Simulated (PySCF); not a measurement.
NMR parameters of (FSi)4Se6 adamantane

(FSi)4Se6 adamantane, F4Se6Si4, point group Td.

Geometry:
```tsv
atom	x (Å)	y (Å)	z (Å)
Si1	1.869	-0.724	-0.633
F2	3.305	-1.277	-1.127
Se3	0.698	-0.463	-2.559
Si4	-1.245	0.297	-1.665
F5	-2.203	0.525	-2.946
Se6	-2.366	-1.237	-0.420
Si7	-0.885	-1.405	1.292
F8	-1.571	-2.483	2.283
Se9	1.099	-2.362	0.737
Se10	-0.690	0.461	2.570
Si11	0.256	1.821	1.016
F12	0.456	3.223	1.793
Se13	2.363	1.224	0.423
Se14	-1.104	2.356	-0.721
```

GIAO calculations in PySCF 2.14.0 with density-fitted response routines on the PBE0-D3(BJ)/def2-SVP structure: isolated species, non-relativistic, equivalent atoms averaged; basis pcSseg-1.

**Question.** Give the isotropic shieldings (ppm) with PBE0, wB97X-D.

**Answer.** 
```tsv
atoms	environment	PBE0	wB97X-D
Se3/Se6/Se9/Se10/Se13/Se14	selenium bonded to 2 Si	1620	1664
Si1/Si4/Si7/Si11	silicon bonded to F, 3 Se	285.2	280.4
F2/F5/F8/F12	fluorine bonded to Si	324.3	327.7
HOMO–LUMO gap (eV)	–	4.54	8.06
```

**Question.** And the chemical shifts, against references computed in the same way?

**Answer.** 
```
                     atoms  nucleus, reference    PBE0  wB97X-D
Se3/Se6/Se9/Se10/Se13/Se14    $^{77}$Se, Me2Se     149      100
          Si1/Si4/Si7/Si11      $^{29}$Si, TMS    66.8     72.5
              F2/F5/F8/F12     $^{19}$F, CFCl3  -147.1   -140.5
```

**Question.** Which part of the shielding of Se3/Se6/Se9/Se10/Se13/Se14 depends on the functional?

**Answer.** Diamagnetic: PBE0 3004, wB97X-D 3005 ppm; paramagnetic: PBE0 -1383, wB97X-D -1341 ppm. The diamagnetic part, set mainly by inner electrons, hardly moves; the paramagnetic part goes with low-lying magnetically allowed excitations and carries the spread.

Relativistic effects, spin–orbit coupling among them, are left out; they matter for Se and for the light atoms bonded to it. Unscaled 19F shifts against computed CFCl3 carry errors that often reach 10 to 50 ppm.

Wall time of the runs with 14 atoms in the input: PBE0/pcSseg-1 NMR shielding, 4.1 min; wB97X-D/pcSseg-1 NMR shielding, 4.7 min. They ran on 2 threads of Intel Xeon Platinum 8488C. This isn't a like-for-like benchmark. The hosts were shared, so the times are rough.
